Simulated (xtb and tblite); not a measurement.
Relaxed torsion scan: SMILES CC(C)CC[SeH], singlet. Scanned: dihedral C1–C2–C4–C5 and dihedral C2–C4–C5–Se6; all other coordinates were relaxed at GFN2-xTB. Heavy atoms are numbered in the order of the SMILES CC(C)CC[SeH], hydrogens after them in the order of the atoms that carry them; the mirror image has the same energies with the sign of each dihedral reversed.

Computed with GFN2-xTB in xtb and tblite.

Energy in kJ/mol above the lowest grid point; x is the dihedral C1–C2–C4–C5 (°), y the dihedral C2–C4–C5–Se6 (°).

```
|352135301200|
|574258412422|
|896479734643|
|574257522421|
|773478200224|
|998899924549|
|999999996969|
|999799994542|
|397438742200|
|574257512312|
|896379734643|
|585258622421|
```
Scale: ten equal steps from 0.0 (start of '0') to 30.5 (end of '9'), in the order '0123456789'; x runs from -150 to 180, y from -150 (bottom) to 180 (top).

Values above 30 kJ/mol are shown as the top step.

Q: List the wells on the grid and the pass between the two lowest.

A: The six lowest points that lie below all their neighbours on the grid: x = 60, y = 60 (0.0 kJ/mol); x = 180, y = -60 (0.1 kJ/mol); x = 180, y = 180 (1.3 kJ/mol); x = 60, y = 180 (1.4 kJ/mol); x = -60, y = 180 (3.2 kJ/mol); x = 60, y = -90 (4.6 kJ/mol). The lowest path on the grid from the first to the second passes x = 60, y = 120 at 11.3 kJ/mol.
